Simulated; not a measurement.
C2H7AlBF can be A, `C[CH]([AlH2])BF`, or B, `[CH3][AlH][B](C)F`.

Program: an electronic-structure code. Geometries: PBE0-D4/def2-TZVP. ΔE: electronic, gas phase. CCSD(T)/CBS adds triple-zeta CCSD(T) − MP2 to the extrapolated MP2 energy (def2 sets, frozen cores). Functionals use def2-TZVPP. B3LYP here is the variant with VWN-RPA as its local correlation; programs differ in this. Each species was taken in one conformer, which may not be the lowest.

(1) Which is lower in electronic energy at CCSD(T)/CBS, and by how much? (Estimate.)

(2) Give E(B) − E(A) in kcal/mol with CCSD(T)/def2-TZVPP, MP2/def2-TZVPP, PBE-D4, CCSD/def2-TZVPP, HF/def2-TZVPP, ωB97M-V, B3LYP-D4. (An estimate is asked.)

Largest T1 diagnostic: 0.012.

## Answers

(1) Computed: A, by 1.9 kcal/mol.

(2) The program gave: CCSD(T)/def2-TZVPP 2.1, MP2/def2-TZVPP 3.9, PBE-D4 0.0, CCSD/def2-TZVPP 1.8, HF/def2-TZVPP 1.5, ωB97M-V 2.3, B3LYP-D4 1.2. None reverses the order clearly.

The D4 term adds +1.4 kcal/mol with B3LYP and +0.7 kcal/mol with PBE0; it sums over pairs of atoms, weighted by their polarisabilities, and B3LYP, whose exchange is more repulsive, gets the larger term. From PBE to PBE0 (25 % exact exchange), in def2-TZVPP and without D4, E(B) − E(A) moves by +0.9 kcal/mol.

Wall times of runs on species here (12 atoms): PBE-D4/def2-TZVPP single point (2 runs), 1.9 to 2.2 s each; PBE0-D4/def2-TZVP relaxation (2 runs), 33 s to 3.7 min each. They ran on 4 threads of AMD EPYC 7R13 or Arm Neoverse V2. The hosts were shared, so the times are rough. The program was a development build.
